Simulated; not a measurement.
Results of a calculation; reference values are marked as such.
Species: Md. Configuration: [Rn] 5f13 6d1 7s1 (not the ground configuration).

Code: a radial shooting solver on a logarithmic mesh with Libxc functionals. Model: scalar-relativistic Kohn-Sham, SCAN, spin-polarised, spherical densities, finite nucleus; open shells are filled with parallel spins first (spin-orbit coupling, left out, can overturn this in heavy ions); meta-GGA in the generalised Kohn-Sham scheme; Fermi nuclear charge, rms radius 5.89 fm (estimated from 0.836 A^(1/3) + 0.57 fm).

Energy parts (hartree):
part                       energy
total                 -35613.5615
kinetic                43760.7247
electron-nucleus      -91897.9650
Hartree                13086.0345
exchange-correlation    -562.3557

Orbitals (lengths in bohr, moments of r in powers of bohr):
orbital	occ.	eigenvalue (hartree)	<r^2>	<1/r>
1s up	1	-5378.553	0.0001987	146.7
1s down	1	-5378.552	0.0001987	146.7
2s up	1	-1045.079	0.002928	34.69
2s down	1	-1045.078	0.002928	34.69
2p up	3	-835.8509	0.002774	27.27
2p down	3	-835.8502	0.002774	27.27
3s up	1	-272.0702	0.01880	12.65
3s down	1	-272.0658	0.01880	12.65
3p up	3	-215.0317	0.02104	10.61
3p down	3	-215.0265	0.02104	10.61
3d up	5	-172.4061	0.01772	9.709
3d down	5	-172.4011	0.01772	9.709
4s up	1	-73.19518	0.08510	5.539
4s down	1	-73.19125	0.08510	5.539
4p up	3	-54.59353	0.1021	4.746
4p down	3	-54.59019	0.1021	4.746
4d up	5	-38.27170	0.1105	4.275
4d down	5	-38.26751	0.1105	4.275
4f up	7	-21.92232	0.1041	3.932
4f down	7	-21.91565	0.1041	3.932
5s up	1	-16.86451	0.3466	2.560
5s down	1	-16.84388	0.3463	2.561
5p up	3	-10.90835	0.4471	2.174
5p down	3	-10.88208	0.4469	2.176
5d up	5	-5.28166	0.6007	1.833
5d down	5	-5.25356	0.6010	1.833
5f up	7	-0.20392	1.508	1.244
5f down	6	-0.17788	1.481	1.246
6s up	1	-2.25151	1.724	1.070
6s down	1	-2.23355	1.714	1.072
6p up	3	-0.94416	2.940	0.7997
6p down	3	-0.91663	2.869	0.8070
6d up	1	-0.03166	20.56	0.3486
7s up	1	-0.18059	15.94	0.3345

The highest occupied level is 6d up at -0.862 eV. The electron density at the nucleus is 1.495e+07 e/bohr^3 (large components only). The density falls to 0.001 e/bohr^3 at r = 4.87 bohr. Summed over all electrons, <r^2> = 89.90 bohr^2, which gives a Langevin (diamagnetic) susceptibility term of -71.2 x 10^-6 cm^3/mol. Spin moment in Bohr magnetons: 3.

Empty levels of this run are not shown, since the potential may be unsettled where no density lies.

Run time: the run behind this needed 0.3 s (wall time) on one thread (processor not recorded).
